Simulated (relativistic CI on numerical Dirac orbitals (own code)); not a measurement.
**Line list: Electric-dipole lines, Pa56+**

These numbers are calculated, not measured: Dirac-Coulomb-Breit CI, separate exchange-only KLI orbitals for each configuration, QED by a radiative potential, unscaled Slater integrals (own radial code, finite nucleus).

Configuration list (outside the closed core [Ar] 3d10): 4s2 4p5, 4s 4p6, 4s2 4p4 4d, 4s2 4p4 4f, 4s 4p5 4d, 4s 4p5 4f, 4s2 4p3 4d 4f, 4p6 4d, 4s 4p4 4d2, 4p6 4f, 4s 4p4 4f2, 4p5 4d 4f, 4s2 4p4 5s, 4s2 4p3 4f 5s, 4s2 4p4 5p, 4p6 5s, 4s 4p4 4d 5s, 4s2 4p4 5d, 4s 4p5 5s, 4s2 4p4 5f, 4s 4p5 5p, 4s2 4p4 5g, 4p5 4f 5s, 4s 4p5 5d, 4s 4p5 5f, 4s2 4p4 6s, 4s 4p5 5g, 4s2 4p3 4d2, 4s2 4p2 4d3, 4s2 4p2 4d2 4f, 4s 4p3 4d3, 4s 4p3 4d2 4f, 4s2 4p2 4d2 5s, 4p5 4d2, 4p4 4d3, 4p4 4d2 4f, 4p4 4d2 5s, 4p5 4d 5s, 4p4 4d 4f 5s, 4p4 4d 5s2, 4s2 4p3 5s2, 4s2 4p2 4d 5s2, 4s2 4p2 4f 5s2, 4s 4p3 4d 5s2, 4s 4p3 4f 5s2. Double excitations out of closed p, d and f shells are left out; levels of such configurations are missing from the list, as are those of other unlisted configurations, and high levels can miss mixing partners. These lack a partner that the ground configuration has and come out too high: 4s2 4p4 5p, 4s2 4p4 5d, 4s 4p5 5s, 4s2 4p4 5f, 4s 4p5 5p.

```tsv
λ vac (nm)	Lower	Upper	A (s⁻¹)	log gf	S velocity/length
2.3121	4s2 4p4 4d 4D_5/2 [3]	4s2 4p3 4d2 4D°_3/2 [110]	7.37e+12	0.37	0.99
2.3132	4s2 4p4 4d 2D_3/2 [6]	4s2 4p3 4d2 2D°_3/2 [119]	9.33e+12	0.48	0.99
2.3168	4s2 4p4 4d 2F_7/2 [5]	4s2 4p3 4d2 2D°_5/2 [112]	8.01e+12	0.59	0.98
2.3218	4s2 4p4 4d 2F_7/2 [5]	4s2 4p3 4d2 2F°_7/2 [111]	9.05e+12	0.77	1.00
2.3233	4s2 4p4 4d 4F_9/2 [8]	4s2 4p3 4d2 4D°_7/2 [175]	8.49e+12	0.74	0.98
2.3322	4s2 4p4 4d 2F_7/2 [7]	4s2 4p3 4d2 4P°_5/2 [170]	8.35e+12	0.61	0.98
2.3393	4s2 4p4 4d 4F_9/2 [8]	4s2 4p3 4d2 4F°_9/2 [169]	4.25e+12	0.54	1.00
2.3453	4s2 4p4 4d 2D_5/2 [11]	4s2 4p3 4d2 2D°_5/2 [194]	7.36e+12	0.56	1.00
2.3472	4s2 4p4 4d 2D_5/2 [11]	4s2 4p3 4d2 2F°_7/2 [192]	6.51e+12	0.63	1.01
2.3502	4s2 4p4 4d 2F_7/2 [7]	4s2 4p3 4d2 4F°_7/2 [164]	5.57e+12	0.57	1.00
2.3506	4s2 4p5 2P°_3/2 [1]	4s2 4p4 4d 2S_1/2 [41]	1.02e+13	0.23	1.01
2.3520	4s2 4p4 4d 2F_7/2 [7]	4s2 4p3 4d2 2G°_9/2 [163]	4.76e+12	0.60	1.01
2.3526	4s2 4p4 4d 4F_9/2 [8]	4s2 4p3 4d2 4G°_11/2 [165]	6.12e+12	0.78	1.02
2.3571	4s2 4p5 2P°_3/2 [1]	4s2 4p4 4d 2P_3/2 [40]	6.48e+12	0.33	1.01
2.3616	4s2 4p5 2P°_3/2 [1]	4s2 4p4 4d 2D_5/2 [39]	6.72e+12	0.53	1.02
3.7382	4s2 4p4 4d 2F_7/2 [5]	4s2 4p4 4f 2G°_9/2 [49]	1.61e+12	0.53	1.00
3.8424	4s2 4p4 4d 4D_5/2 [3]	4s2 4p4 4f 4F°_7/2 [45]	1.11e+12	0.29	1.00
4.1063	4s2 4p5 2P°_3/2 [1]	4s2 4p4 4d 2D_5/2 [13]	1.63e+12	0.39	1.03
4.1961	4s2 4p4 4d 2D_5/2 [13]	4s2 4p3 4d2 2F°_7/2 [69]	2.09e+12	0.65	1.00
4.2042	4s2 4p4 4d 4F_9/2 [8]	4s2 4p3 4d2 4G°_11/2 [59]	1.04e+12	0.52	1.00
```

Terms are leading LS components. Brackets give the number of a level in order of energy, since labels repeat. The list gives strong lines, with weight on those to low levels, among the lowest 400 of 9444 levels, so that lines to higher ones, which can be the strongest, are missing. Levels whose partners in the same complex of configurations lie outside the list can be far off, and so can their lines. Rates are taken at the computed energies, electric ones in the length gauge. A velocity-to-length ratio far from 1 marks an uncertain rate.

At this charge energies of transitions that change n are usually good to better than 1 %, and those within a shell (Δn = 0) to a few per cent.

LS names give the leading component of a level, which can be under half, so a name can repeat, a term be missing and a line seem to break the LS rules.

Time and hardware: the calculation behind this took 18 s on one thread of Intel Xeon Platinum 8375C (Ice Lake). The host was shared with other jobs.
